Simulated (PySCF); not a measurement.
## Property card for C3H13NSiZr ((Me)3Zr-NH-SiH3)

Compound: (Me)3Zr-NH-SiH3, C3H13NSiZr (singlet state).
Bonds: Zr1–C2, Zr1–C3, Zr1–C4, Zr1–N5, N5–Si6. Hydrogens: H7, H8, H9 on C2; H10, H11, H12 on C3; H13, H14, H15 on C4; H16 on N5; H17, H18, H19 on Si6.

**PBE0-D3(BJ)/def2-SVP geometry optimisation, gas phase, def2 core potentials past Kr (PySCF)**

- Rotational constants A, B, C: 2.301, 1.004, 0.999 GHz

From wB97X-D/def2-SVPD ground state and vertical TDDFT (core frozen in the response) (PySCF):

- Dipole moment: 1.17 D
- HOMO energy: -9.15 eV
- LUMO energy: 0.80 eV
- HOMO–LUMO gap: 9.95 eV
- Lowest singlet excitation: 4.65 eV (266 nm, f = 0.001)
- Lowest triplet excitation (Tamm–Dancoff): 4.41 eV
- Static isotropic polarisability: 120.3 au

From PBE0/pcSseg-1 (def2-TZVP on Zr) ground state and GIAO shieldings (PySCF):

* Lowest Mulliken atomic charge: -0.89 e on N5
* Highest Mulliken atomic charge: +1.19 e on Zr1
* 13C chemical shifts (computed TMS as zero) by class: 38.9 (C2/C3/C4) ppm
* 1H chemical shifts (computed TMS as zero) by class: 4.88 (H17/H18/H19), 4.51 (H16), 0.78 (H7/H8/H9/H10/H11/H12/H13/H14/H15) ppm
* Mayer bond orders between heavy atoms: Zr1–C2 0.96, Zr1–C3 0.94, Zr1–C4 0.96, Zr1–N5 0.95, N5–Si6 0.97

Monoisotopic mass (most abundant isotopes): 180.9864 u.

The rotational constants are those of a nearly prolate symmetric top. With B = h/(8π²I), that is 505.379 GHz u Å² over I, the principal moments of inertia are 219.6, 503.3 and 505.9 u Å² (most abundant isotopes); the inertial defect Ic − Ia − Ib is -217.0 u Å² (zero for a rigid planar frame, negative otherwise). The polarisability is 17.83 Å³ as a volume (1 au = 0.148185 Å³). The largest Löwdin shares of the HOMO are 0.22 on C4, 0.21 on Zr1, 0.19 on C2 and 0.14 on N5. S1 lies 5.30 eV below the HOMO–LUMO gap; its leading configuration is HOMO→LUMO, weight 0.84. In atomic units the dipole is 0.46 e·bohr (1 au = 2.5417 D). The 10 singlets span 4.65 to 6.10 eV, and their oscillator strengths add up to 0.04. The vertical singlet–triplet gap S1 − T1 is 0.24 eV (TDDFT singlet less Tamm–Dancoff triplet; S1: HOMO→LUMO, weight 0.84; T1: HOMO→LUMO, weight 0.82).

Geometry: PBE0-D3(BJ)/def2-SVP; no solvent or vibrations. Atoms past krypton carry effective core potentials; spin–orbit coupling is left out. Atoms bound to Zr lack the heavy atom's spin–orbit term in their shielding, so their NMR values are less reliable. NMR classes are plain means over equivalent atoms (diastereotopic ones count apart unless rotation or inversion swaps them), as if these changed places fast; in this geometry the members of some classes differ.

Wall time of the runs with 19 atoms in the input: PBE0/pcSseg-1 Zr:def2-TZVP NMR shielding, 46 s; TDDFT wB97X-D/def2-SVPD, 81 s; PBE0-D3(BJ)/def2-SVP geometry optimisation, 4 min. They ran on one thread of Arm Neoverse V1. This isn't a like-for-like benchmark. The hosts were shared with other jobs, which can slow a run.
